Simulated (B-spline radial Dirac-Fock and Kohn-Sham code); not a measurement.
Scattering functions of Fr⁴⁺

System: Fr⁴⁺ in the configuration 1s2 2s2 2p6 3s2 3p6 3d10 4s2 4p6 4d10 4f14 5s2 5p6 5d10 6s2 6p3.

Input of the calculation (task.json; shells as n, l, electrons):

```json
{"items": [{
  "Z": 87,
  "q": 4,
  "cfg": [[1, 0, 2], [2, 0, 2], [2, 1, 6], [3, 0, 2], [3, 1, 6], [3, 2, 10], [4, 0, 2], [4, 1, 6], [4, 2, 10], [4, 3, 14], [5, 0, 2], [5, 1, 6], [5, 2, 10], [6, 0, 2], [6, 1, 3]],
  "A": 223,
  "rrms": 5.6951,
  "do": ["scatter"],
  "s": [0.0, 0.05, 0.1, 0.15, 0.2, 0.25, 0.3, 0.35, 0.4, 0.45, 0.5, 0.6, 0.7, 0.8, 0.9, 1.0, 1.1, 1.2, 1.4, 1.6, 1.8, 2.0, 2.5, 3.0, 3.5, 4.0, 5.0, 6.0],
  "pz": [0, 0.1, 0.15, 0.22, 0.32, 0.46, 0.68, 1.0, 1.5, 2.1, 3.1, 4.6, 6.8, 9.9, 15.0, 21.0, 31.0, 46.0, 68.0, 99.0, 150.0],
  "hv_scatter": [1000, 2000, 5000, 10000, 17479.3, 30000, 100000, 500000]
}]}
```

Command: `python xray_run.py task.json out`

Level of theory: relativistic Hartree-Fock (Dirac-Fock) wave functions, averaged over the configuration; a radial atomic solver. f₀ is the Fourier transform of the spherical electron density, S the Waller-Hartree incoherent function, and s = sin θ/λ. The electron scattering factor follows from the Mott-Bethe formula f_e = 0.023934 Å⁻¹·(Z − f₀)/s².

```csv
s (Å⁻¹),f₀,S,f_e (Å)
0,83.000,0.000,–
0.05,82.199,0.822,45.959
0.1,79.964,2.943,16.841
0.15,76.711,5.657,10.945
0.2,72.931,8.427,8.418
0.25,69.024,11.032,6.884
0.3,65.234,13.433,5.788
0.35,61.667,15.661,4.950
0.4,58.345,17.768,4.286
0.45,55.258,19.798,3.752
0.5,52.389,21.774,3.313
0.6,47.256,25.564,2.642
0.7,42.857,29.110,2.156
0.8,39.086,32.368,1.792
0.9,35.811,35.289,1.513
1,32.913,37.859,1.295
1.1,30.303,40.120,1.121
1.2,27.933,42.146,0.982
1.4,23.843,45.745,0.771
1.6,20.604,48.961,0.621
1.8,18.162,51.901,0.509
2,16.373,54.607,0.423
2.5,13.543,60.339,0.281
3,11.465,64.552,0.201
3.5,9.530,67.578,0.151
4,7.870,69.864,0.118
5,5.757,73.185,0.078
6,4.768,75.492,0.055
```

f₀ starts at the number of electrons, 83, and has fallen to half at s ≈ 0.74 Å⁻¹. The sum of ⟨r²⟩ over the electrons is 44.26 bohr². For an ion f_e diverges as s goes to zero, because of the net charge.
